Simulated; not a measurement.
Series: Si29H36 with surface Si-H replaced by Si-CH3. All species are isolated molecules in the gas phase. Each species was relaxed from one start; no search for lower structures was made at this level. All members: neutral, multiplicity 1. Level: PBE-D3(BJ)/def2-SVP.  Orbital energies are measured against the vacuum level.

```csv
species,k (number of CH3 groups),LUMO (eV)
Si29H36 nanodot,0,-2.43
"Si29H35(CH3)1 nanodot, groups spread as far apart as possible",1,-2.38
"Si29H34(CH3)2 nanodot, groups spread as far apart as possible",2,-2.35
"Si29H32(CH3)4 nanodot, groups spread as far apart as possible",4,withheld
"Si29H30(CH3)6 nanodot, groups spread as far apart as possible",6,-2.21
```

Problem. Fit LUMO = a + b·x to the 4 complete rows by least squares, with x = k, the number of CH3 groups. Give a, b and the rms residual, and predict the withheld value.

Solution. Means of the 4 rows: x̄ = 2.25, ȳ = -2.3425 eV. Σ(x − x̄)² = 20.75 and Σ(x − x̄)(y − ȳ) = 0.7425, so b = 0.036 and a = ȳ − b·x̄ = -2.423 eV. The rms residual is 0.005 eV. At x = 4 the line gives -2.28 eV. The run for Si29H32(CH3)4 nanodot, groups spread as far apart as possible gave -2.28 eV, so the line is off by 0.00 eV, within twice the rms residual.

Codes: unnamed code.
